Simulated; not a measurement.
Ag(CO)(CN) (AgC₂NO). Charge 0, multiplicity 1. Geometry PBE0-D4/def2-SVP, basis def2-TZVP.

```xyz
5

Ag    0.002   -0.001   -0.004
C     1.815    0.465   -0.805
O     2.817    0.723   -1.245
C    -1.799   -0.461    0.797
N    -2.834   -0.726    1.258
```

| run | HOMO (eV) | LUMO (eV) |
| --- | --- | --- |
| A | -10.81 | -0.80 |
| B | -7.32 | -3.85 |
| C | -11.15 | 0.46 |
| D | -10.75 | -0.91 |
| E | -8.40 | -3.03 |
| F | -8.25 | -3.30 |

In the def2 sets Ag takes a core potential; there is no spin–orbit coupling. B3LYP takes the VWN-RPA correlation.

Problem. The runs used B3LYP, HF, PBE0, r2SCAN, ωB97M-V, ωB97X-V. Estimate which is which.

Solution. A ωB97X-V (range-separated); B r2SCAN (0 % exact exchange); C HF (100 % exact exchange); D ωB97M-V (range-separated); E PBE0 (25 % exact exchange); F B3LYP (20 % exact exchange). Exact exchange lowers occupied and raises empty levels; among semilocal functionals meta-GGAs tend to open the gap a little, and such runs are hard to tell apart. The gap grows from 3.47 eV (r2SCAN) to 11.61 eV (HF).

Cost: 6 timed runs behind this (inputs of 5 atoms) took 0.6 to 3.3 s of wall time each (median 1.6 s), on 2 threads of AMD EPYC 9R45. Among them: PBE0-D4/def2-TZVP single point, 1.1 s; wB97M-V/def2-TZVP single point, 3.3 s. Each time covers all that its run computed. The hosts were shared with other jobs. The program was a development build.
